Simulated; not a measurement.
ReO3(CH3) (CH3O3Re). The state is a singlet with charge 0. Geometry PBE0-D4/def2-SVP.

```xyz
8

Re   -0.503   -0.599    0.617
O    -2.129   -0.497    0.143
O     0.150   -2.150    0.396
O    -0.235    0.010    2.178
C     0.542    0.646   -0.666
H     0.402    0.299   -1.701
H     1.611    0.617   -0.405
H     0.161    1.674   -0.562
```

In the def2 sets Re takes a core potential; there is no spin–orbit coupling. B3LYP takes the VWN-RPA correlation.

**Question.** Estimate the orbital energies around the gap (eV) with PBE-D4/def2-TZVP, r2SCAN-D4/def2-TZVP, B3LYP-D4/def2-TZVP, PBE0-D4/def2-TZVP, PBE0-D4/def2-TZVPD.

**Answer.** 
```
orbital  PBE-D4/def2-TZVP  r2SCAN-D4/def2-TZVP  B3LYP-D4/def2-TZVP  PBE0-D4/def2-TZVP  PBE0-D4/def2-TZVPD
 HOMO−5            -10.24               -10.64              -11.61             -11.87              -11.88
 HOMO−4             -9.63                -9.98              -10.90             -11.18              -11.19
 HOMO−3             -8.60                -8.91               -9.79             -10.02              -10.03
 HOMO−2             -8.27                -8.63               -9.64              -9.89               -9.91
 HOMO−1             -8.27                -8.63               -9.64              -9.89               -9.91
   HOMO             -8.04                -8.42               -9.42              -9.69               -9.71
   LUMO             -3.65                -3.63               -3.13              -2.89               -2.92
 LUMO+1             -3.65                -3.63               -3.13              -2.89               -2.92
 LUMO+2             -1.69                -1.56               -1.20              -0.92               -0.97
 LUMO+3             -0.74                -0.58               -0.29               0.02               -0.25
 LUMO+4             -0.74                -0.58               -0.21               0.08                0.01
 LUMO+5             -0.67                -0.07               -0.21               0.08                0.01
```

Wall time of the runs with 8 atoms in the input: PBE-D4/def2-TZVP single point, 2.1 s; B3LYP-D4/def2-TZVP single point, 2.1 s; PBE0-D4/def2-TZVPD single point, 3.2 s; PBE0-D4/def2-TZVP single point, 3.3 s; r2SCAN-D4/def2-TZVP single point, 4.1 s. They ran on 4 threads of Arm Neoverse V1. Launch command: `dft run in.yaml --threads 4 --pin off --events-out ev --progress --plain --max-ram 3916MiB`. The times give a sense of scale, and aren't a controlled comparison. The hosts were shared, and the program was a development build.
